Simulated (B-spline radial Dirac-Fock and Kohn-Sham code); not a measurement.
## Form factor and incoherent scattering function of Lr⁷³⁺

System: Lr⁷³⁺, configuration [Ar] 3d10 4s2.

Method: Dirac-Fock densities. Computed with a B-spline atomic structure program. f₀ is the Fourier transform of the spherical electron density, S the Waller-Hartree incoherent function, and s = sin θ/λ.

```tsv
s (Å⁻¹)	f₀	S
0	30.000	0.000
0.05	29.992	0.009
0.1	29.967	0.038
0.15	29.925	0.085
0.2	29.867	0.150
0.25	29.793	0.233
0.3	29.702	0.334
0.35	29.596	0.451
0.4	29.474	0.583
0.45	29.337	0.731
0.5	29.185	0.892
0.6	28.839	1.252
0.7	28.439	1.655
0.8	27.990	2.092
0.9	27.496	2.554
1	26.962	3.035
1.1	26.394	3.527
1.2	25.795	4.025
1.4	24.530	5.024
1.6	23.204	6.012
1.8	21.853	6.981
2	20.506	7.929
2.5	17.298	10.203
3	14.473	12.286
3.5	12.106	14.124
4	10.190	15.734
5	7.540	18.464
6	6.057	20.669
```

f₀ starts at the number of electrons, 30, and has fallen to half at s ≈ 2.91 Å⁻¹. The sum of ⟨r²⟩ over the electrons is 0.4532 bohr².
